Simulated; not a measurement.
Program: an electronic-structure code.

Input:

```yaml
crystal:
  periodic: [false, false, false]
  atoms:
    - { symbol: C, position_ang: [-1.015222, -0.052964, -0.08553] }
    - { symbol: C, position_ang: [0.057293, -1.124172, -0.221344] }
    - { symbol: Se, position_ang: [1.691301, -0.814965, 0.891779] }
    - { symbol: Zn, position_ang: [1.669069, 1.440119, 0.533944] }
    - { symbol: F, position_ang: [1.516799, 3.15502, 0.197283] }
    - { symbol: H, position_ang: [-1.914232, -0.325313, -0.664779] }
    - { symbol: H, position_ang: [-0.67409, 0.925353, -0.472298] }
    - { symbol: H, position_ang: [-1.314939, 0.085486, 0.964602] }
    - { symbol: H, position_ang: [0.38359, -1.240302, -1.264258] }
    - { symbol: H, position_ang: [-0.31637, -2.099463, 0.123602] }
basis:
  gaussian: { orbitals: def2-SVP }
hamiltonian:
  xc: b3lyp
  dispersion: d4
neb:
  order_check: false
  images: 8
  f_tol: 0.05
  max_iterations: 8
  climbing: false
  final_atoms:
    - { symbol: H, position_ang: [-0.4734164, -1.67097932, -0.9398827] }
    - { symbol: H, position_ang: [3.10647653, 0.2214359, -0.6465914] }
    - { symbol: H, position_ang: [-1.11600605, 0.3703485, 1.32583339] }
    - { symbol: H, position_ang: [-0.79789045, 0.82459607, -0.36458134] }
    - { symbol: H, position_ang: [-2.24597508, -0.11985635, 0.00916867] }
    - { symbol: F, position_ang: [0.63230666, 2.38715127, -0.481283] }
    - { symbol: Zn, position_ang: [1.9708386, 1.22313916, -0.52531467] }
    - { symbol: Se, position_ang: [0.64066016, -2.0434337, 1.25109283] }
    - { symbol: C, position_ang: [-0.44899148, -1.2611124, 0.08723256] }
    - { symbol: C, position_ang: [-1.1848035, 0.01750986, 0.28732667] }
  initial_path: idpp
```

Command:

```bash
$ dft run input.yaml --threads 2 --pin off --max-ram 3072MiB --backend cpu --events-out ev --progress --plain --runs-dir out
```

Task: Does this input run?

Result: The program refused the input.

```
Error: 10 input errors — fix all and re-run
  1. invalid value for `neb.final_atoms`: atom 0 is H but atom 0 of crystal.atoms is C — the final endpoint must list the same atoms in the same order
  2. invalid value for `neb.final_atoms`: atom 1 is H but atom 1 of crystal.atoms is C — the final endpoint must list the same atoms in the same order
  3. invalid value for `neb.final_atoms`: atom 2 is H but atom 2 of crystal.atoms is Se — the final endpoint must list the same atoms in the same order
  4. invalid value for `neb.final_atoms`: atom 3 is H but atom 3 of crystal.atoms is Zn — the final endpoint must list the same atoms in the same order
  5. invalid value for `neb.final_atoms`: atom 4 is H but atom 4 of crystal.atoms is F — the final endpoint must list the same atoms in the same order
  6. invalid value for `neb.final_atoms`: atom 5 is F but atom 5 of crystal.atoms is H — the final endpoint must list the same atoms in the same order
  7. invalid value for `neb.final_atoms`: atom 6 is Zn but atom 6 of crystal.atoms is H — the final endpoint must list the same atoms in the same order
  8. invalid value for `neb.final_atoms`: atom 7 is Se but atom 7 of crystal.atoms is H — the final endpoint must list the same atoms in the same order
  9. invalid value for `neb.final_atoms`: atom 8 is C but atom 8 of crystal.atoms is H — the final endpoint must list the same atoms in the same order
 10. invalid value for `neb.final_atoms`: atom 9 is C but atom 9 of crystal.atoms is H — the final endpoint must list the same atoms in the same order
```

The B3LYP-D4/def2-SVP path search behind this (10 atoms in its input) lasted 0.03 s of wall time on 2 threads of Arm Neoverse V2. The host was shared with other jobs. The program was a development build.
